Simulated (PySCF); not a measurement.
H3Cl2GaO2, singlet, at a GFN2-xTB geometry (such geometries of metal compounds can be far from the true shape).

Here is a job for PySCF.
```python
from pyscf import gto, scf, dft, solvent

mol = gto.Mole()
mol.atom = '''
    Ga   -0.06536649    0.17160528   -0.06555934
    Cl    1.42876684   -0.25217339   -1.46364652
    Cl    0.22885948    0.58969798    1.96529155
    O    -1.61477133    0.71813128   -0.74949620
    H    -1.83194272    1.61967412   -0.97024874
    O    -1.02792115   -1.83635807    0.06492035
    H    -1.46638584   -1.90665514   -0.79379937
    H    -1.71341756   -1.82488637    0.74502888
'''
mol.basis = '6-31g'
mol.verbose = 4
mol.build()

mf = dft.RKS(mol)
mf.xc = 'pbe'
mf = mf.PCM()
mf.with_solvent.method = 'IEF-PCM'
mf.with_solvent.eps = 32.613
mf.with_solvent.vdw_scale = 1.4
mf.kernel()
```

**Question.** Predict the total energy from PBE/6-31G, IEF-PCM(methanol) (PySCF).

**Answer.** -2996.3808 Eh

**Question.** Predict the Mulliken (on the basis functions themselves) charges in atom order from PBE/6-31G, IEF-PCM(methanol).

**Answer.** Ga1 0.53, Cl2 -0.22, Cl3 -0.22, O4 -0.73, H5 0.41, O6 -0.67, H7 0.45, H8 0.45
